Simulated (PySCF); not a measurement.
PySCF was given this input:
```python
from pyscf import gto, scf, dft

mol = gto.M(
    atom='''
I    -0.000000   -0.000000   -1.331921
I     0.000000    0.000000    1.331921
''',
    basis='def2-svpd',
    ecp={'I': 'def2-svpd'},
    charge=0,
    spin=0,
    verbose=4,
)

mf = dft.RKS(mol)
mf.xc = 'wb97x'
mf = mf.density_fit(auxbasis='def2-universal-jkfit')
mf.kernel()
```

### Question
What does this run give for the total energy and the HOMO–LUMO gap?

### Answer

```yaml
total_energy: -595.5040 Eh
HOMO–LUMO gap: 7.76 eV
```
